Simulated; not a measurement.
Values are calculated unless marked as measured or tabulated.
Ionisation ladder of americium, from Am44+ to Am65+. Each ion is in the ground configuration listed by NIST, and IE = E(next ion) - E(this ion). Code: a radial shooting solver on a logarithmic mesh with Libxc functionals. Model: non-relativistic Kohn-Sham, PBE, spin-polarised, spherical densities, point nucleus; open shells are filled with parallel spins first (spin-orbit coupling, left out, can overturn this in heavy ions); relativity is left out, which matters for an element this heavy.

species,configuration,E (hartree),"IE, Delta-SCF (eV)",-e(HOMO) (eV),HOMO,<r> HOMO (bohr),"IE, NIST (eV)",kind,error (eV)
Am44+,[Kr] 4d10 4f5,-26519.9499,2199.6,2161.4,4f up,0.290,2160,theory,+39.6
Am45+,[Kr] 4d10 4f4,-26439.1177,2276.4,2237.9,4f up,0.288,2240,theory,+36.4
Am46+,[Kr] 4d10 4f3,-26355.4599,2354.2,2315.2,4f up,0.285,2320,theory,+34.2
Am47+,[Kr] 4d10 4f2,-26268.9449,2432.8,2393.3,4f up,0.283,2410,theory,+22.8
Am48+,[Kr] 4d10 4f1,-26179.5423,2512.1,2472.3,4f up,0.281,2480,theory,+32.1
Am49+,[Kr] 4d10,-26087.2226,2887.7,2851.4,4d,0.308,2874,theory,+13.7
Am50+,[Kr] 4d9,-25981.1027,2960.6,2924.1,4d down,0.306,2946,theory,+14.6
Am51+,[Kr] 4d8,-25872.3044,3033.8,2997.1,4d down,0.304,3021,theory,+12.8
Am52+,[Kr] 4d7,-25760.8157,3107.2,3070.5,4d down,0.303,3101,theory,+6.2
Am53+,[Kr] 4d6,-25646.6269,3180.9,3144.0,4d down,0.301,3178,theory,+2.9
Am54+,[Kr] 4d5,-25529.7315,3274.1,3236.2,4d up,0.299,3251,theory,+23.1
Am55+,[Kr] 4d4,-25409.4109,3350.0,3312.0,4d up,0.298,3402,theory,-52.0
Am56+,[Kr] 4d3,-25286.3004,3426.2,3388.1,4d up,0.296,3479,theory,-52.8
Am57+,[Kr] 4d2,-25160.3883,3502.7,3464.4,4d up,0.295,3563,theory,-60.3
Am58+,[Kr] 4d1,-25031.6654,3579.4,3541.0,4d up,0.294,3641,theory,-61.6
Am59+,[Kr],-24900.1255,3873.7,3837.4,4p,0.307,3956,theory,-82.3
Am60+,[Ar] 3d10 4s2 4p5,-24757.7680,3945.9,3910.0,4p down,0.305,4033,theory,-87.1
Am61+,[Ar] 3d10 4s2 4p4,-24612.7571,4017.3,3981.8,4p down,0.304,4115,theory,-97.7
Am62+,[Ar] 3d10 4s2 4p3,-24465.1251,4109.6,4072.7,4p up,0.303,4191,theory,-81.4
Am63+,[Ar] 3d10 4s2 4p2,-24314.0986,4183.1,4146.5,4p up,0.302,4642,theory,-458.9
Am64+,[Ar] 3d10 4s2 4p1,-24160.3730,4255.6,4219.5,4p up,0.301,4733,theory,-477.4
Am65+,[Ar] 3d10 4s2,-24003.9827,4447.0,4411.9,4s,0.305,4960,theory,-513.0

Reference values: NIST Atomic Spectra Database (exp. = measured, semi-emp. = semi-empirical, theory = theoretical value adopted there). The ionisation energy per charge of the ion left behind rises most, in proportion, at Am49+ ([Kr] 4d10), from 51.268 to 57.753 eV. Relativity is left out here, which matters for elements this heavy. Open shells are spherical and high-spin; term and fine-structure splittings are not resolved.

Timing: 23 timed runs behind this took 0.11 to 0.17 s of wall time each (median 0.14 s), on one thread (processor not recorded).
